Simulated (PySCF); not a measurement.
One of the candidates below gave these computed data.

All candidates are C7H7F3S.

| technique | computed result |
| --- | --- |
| Dipole | 1.20 D [PBE0/pcSseg-1] |
| Rotational structure | rotational constants A, B, C: 2.410, 0.481, 0.429 GHz [GFN2-xTB] |
| 1H NMR | chemical shifts (computed TMS as zero) by class: 2.17 (1 H), 1.96 (6 H) ppm [GIAO PBE0/pcSseg-1] |
| NMR, other nuclei | isotropic shieldings of nuclei other than C and H, by class: 273 (1 F), 299 (1 F), 368 (1 F), 555 (1 S) ppm [GIAO PBE0/pcSseg-1] |
| 13C NMR | chemical shifts (computed TMS as zero) by class: 168.2 (1 C), 136.2 (1 C), 59.1 (3 C), 42.3 (1 C), 35.2 (1 C) ppm [GIAO PBE0/pcSseg-1] |

Gas-phase values; electronic properties from PySCF, density fitting. Levels stand in brackets. One conformer (not necessarily the lowest) at the GFN2-xTB geometry, without solvent, vibrations or thermal averaging. NMR values are class means; diastereotopic atoms form classes of their own.

Question: Which candidate is it?
A. `FC(F)=C(F)[C@]12C[C@](S)(C1)C2`
B. `Cc1csc(CC(F)(F)F)c1`
C. `C#C[C@@]1(C)SC[C@@H]1C(F)(F)F`

Answer: A. It is `FC(F)=C(F)[C@]12C[C@](S)(C1)C2`. Numbering: `[F:1][C:2]([F:3])=[C:4]([F:5])[C@:6]12[CH2:7][C@:8]([SH:9])([CH2:10]1)[CH2:11]2`. Its formula, C7H7F3S, gives 3 degrees of unsaturation: 2 rings and 1 π bond in the structure found. 7 carbons fall into 5 classes; from least to most shielded: =CF2 carbon [C2] (168.2 ppm), vinylic C–F carbon [C4] (136.2 ppm), four-membered-ring carbon [C7/C10/C11] (59.1 ppm, 3 C, up to 5.2 ppm apart in this geometry), ring sp3 carbon bound to sulfur [C8] (42.3 ppm), sp3 carbon at a ring junction [C6] (35.2 ppm). Hydrogen classes from least to most shielded: 1 H on a thiol sulfur, S9 (2.17 ppm), 6 H on 3 four-membered-ring carbons, C7/C10/C11 (1.96 ppm, a mean of values up to 0.5 ppm apart in this geometry). The other shieldings belong to: 273 ppm, vinyl fluorine [F3]; 299 ppm, vinyl fluorine [F1]; 368 ppm, vinyl fluorine [F5]; 555 ppm, thiol sulfur [S9]. By its constants the optimised geometry is an asymmetric top.

The others, at the same levels:
- `Cc1csc(CC(F)(F)F)c1` fails: it has 7 carbon classes against 5; its computed 13C shifts are 143.6 (1 C), 142.1 (1 C), 136.1 (1 C), 134.2 (1 C), 129.3 (1 C), 39.1 (1 C), 18.4 (1 C) ppm, 1H shifts are 7.15 (1 H), 6.73 (1 H), 3.40 (2 H), 2.49 (3 H) ppm and rotational constant A is 1.883 GHz (against 2.410 GHz).
- `C#C[C@@]1(C)SC[C@@H]1C(F)(F)F` fails: it has 7 carbon classes against 5; its computed 13C shifts are 133.9 (1 C), 93.2 (1 C), 83.4 (1 C), 53.0 (1 C), 43.9 (1 C), 29.3 (1 C), 23.1 (1 C) ppm, 1H shifts are 3.99 (1 H), 3.56 (1 H), 3.01 (1 H), 2.31 (1 H), 2.03 (3 H) ppm and rotational constant A is 1.374 GHz (against 2.410 GHz).

Each candidate is one conformer, not necessarily the lowest. Dipoles, sizes and rotational constants follow the conformer. The torsions of the flexible species, by atom-mapped SMILES:
- `[F:1][C:2]([F:3])=[C:4]([F:5])[C@:6]12[CH2:7][C@:8]([SH:9])([CH2:10]1)[CH2:11]2`: C2–C4–C6–C7 2°, H–S9–C8–C7 60°
- `[CH3:1][c:2]1[cH:3][s:4][c:5]([CH2:6][C:7]([F:8])([F:9])[F:10])[cH:11]1`: S4–C5–C6–C7 -103°, C5–C6–C7–F8 180°
- `[CH:1]#[C:2][C@@:3]1([CH3:4])[S:5][CH2:6][C@@H:7]1[C:8]([F:9])([F:10])[F:11]`: C6–C7–C8–F9 -167°

Cost: 3 timed runs behind this (PBE0/pcSseg-1 NMR shielding; inputs of 18 atoms) took 40 to 62 s of wall time each, on one thread of Arm Neoverse V2 (where recorded). Some hosts were shared with other jobs.
